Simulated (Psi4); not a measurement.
H₄Al₂Br₂, singlet, geometry from GFN2-xTB (such geometries of metal compounds can be far from the true shape); B3LYP5/6-31G** run with Psi4.

The Psi4 input:
```
memory 2 GB

molecule {
0 1
  Al    1.64227648    0.01034477    0.00404485
  Al   -1.64222018   -0.01035584   -0.01417910
  Br   -0.01129434    1.79173184    0.00034362
  H     2.30932075    0.01610151    1.38494013
  H     2.31132164    0.01300120   -1.37615828
  Br    0.01126808   -1.79172667    0.00438368
  H    -2.32456560   -0.01310367    1.35922913
  H    -2.29588952   -0.01603586   -1.40172127
}

set basis 6-31g**
set scf_type pk
set puream true
set d_convergence 1e-8
set dft_radial_points 99
set dft_spherical_points 590

energy('b3lyp5')
print_variables()
```

The log (banner, timings and long lists left out):

```
   => Loading Basis Set <=

    Name: 6-31G**
    Role: ORBITAL
    Keyword: BASIS

         ---------------------------------------------------------
                                   SCF
               by Justin Turney, Rob Parrish, Andy Simmonett
                          and Daniel G. A. Smith
                              RKS Reference
         ---------------------------------------------------------

  ==> Geometry <==

    Molecular point group: c1
    Full point group: C1

    Geometry (in Angstrom), charge = 0, multiplicity = 1:

       Center              X                  Y                   Z               Mass
    ------------   -----------------  -----------------  -----------------  -----------------
         AL           1.642278169282     0.010344435414     0.003740635543    26.981538530000
         AL          -1.642218490718    -0.010356174586    -0.014483314457    26.981538530000
         BR          -0.011292650718     1.791731505414     0.000039405543    78.918337600000
         H            2.309322439282     0.016101175414     1.384635915543     1.007825032230
         H            2.311323329282     0.013000865414    -1.376462494457     1.007825032230
         BR           0.011269769282    -1.791727004586     0.004079465543    78.918337600000
         H           -2.324563910718    -0.013104004586     1.358924915543     1.007825032230
         H           -2.295887830718    -0.016036194586    -1.402025484457     1.007825032230

  Running in c1 symmetry.

  Rotational constants: A =      0.09647  B =      0.03277  C =      0.02502 [cm^-1]
  Rotational constants: A =   2891.98678  B =    982.44683  C =    750.05572 [MHz]
  Nuclear repulsion =  675.517507306072730

  Charge       = 0
  Multiplicity = 1
  Electrons    = 100
  Nalpha       = 50
  Nbeta        = 50

  ==> Algorithm <==

  SCF Algorithm Type is PK.
  DIIS enabled.
  MOM disabled.
  Fractional occupation disabled.
  Guess Type is SAD.
  Energy threshold   = 1.00e-06
  Density threshold  = 1.00e-08
  Integral threshold = 1.00e-12

  ==> Primary Basis <==

  Basis Set: 6-31G**
    Blend: 6-31G**
    Number of shells: 52
    Number of basis functions: 120
    Number of Cartesian functions: 128
    Spherical Harmonics?: true
    Max angular momentum: 2

  ==> DFT Potential <==

   => LibXC <=

    Version 7.1.2
    S. Lehtola, C. Steigemann, M. J. T. Oliveira, and M. A. L. Marques,  SoftwareX 7, 1–5 (2018) (10.1016/j.softx.2017.11.002)

[...]
   @RKS iter   4: -5634.76214321768657   -5.13562e-03   2.35539e-04 DIIS/ADIIS
   @RKS iter   5: -5634.76262353161837   -4.80314e-04   5.40907e-05 DIIS
   @RKS iter   6: -5634.76265139753923   -2.78659e-05   4.44677e-06 DIIS
   @RKS iter   7: -5634.76265157790294   -1.80364e-07   2.51209e-07 DIIS
   @RKS iter   8: -5634.76265157879243   -8.89486e-10   4.70929e-08 DIIS
   @RKS iter   9: -5634.76265157881062   -1.81899e-11   6.52380e-09 DIIS
  Energy and wave function converged.

  ==> Post-Iterations <==

   Electrons on quadrature grid:
      Ntotal   =  100.0000009082 ; deviation = 9.082e-07

    Orbital Energies [Eh]
    ---------------------

    Doubly Occupied:

[...]
    Virtual:

[...]
     120A      4.892331

    Final Occupation by Irrep:
              A
    DOCC [    50 ]
    NA   [    50 ]
    NB   [    50 ]

  @RKS Final Energy: -5634.76265157881062

   => Energetics <=

    Nuclear Repulsion Energy =            675.5175073060727300
    One-Electron Energy =               -9187.3419525176341267
    Two-Electron Energy =                3054.9390389440700346
    DFT Exchange-Correlation Energy =    -177.8772453113188305
    Empirical Dispersion Energy =           0.0000000000000000
    VV10 Nonlocal Energy =                  0.0000000000000000
    Total Energy =                      -5634.7626515788097095

Computation Completed

Properties will be evaluated at   0.000000,   0.000000,   0.000000 [a0]

Properties computed using the SCF density matrix

 Multipole Moments:

 ------------------------------------------------------------------------------------
     Multipole            Electronic (a.u.)      Nuclear  (a.u.)        Total (a.u.)
 ------------------------------------------------------------------------------------

 L = 1.  Multiply by 2.5417464519 to convert [e a0] to [Debye]
 Dipole X            :         -0.0003292            0.0003194           -0.0000099
 Dipole Y            :          0.0000647           -0.0000628            0.0000019
 Dipole Z            :          0.0592631           -0.0574883            0.0017748
 Magnitude           :                                                    0.0017749

 ------------------------------------------------------------------------------------

  Variable Map:
  ----------------------------------------------------------------------------
[...]
  Array Variable Map:
  ----------------------------------------------------------------------------
[...]
[...]
```
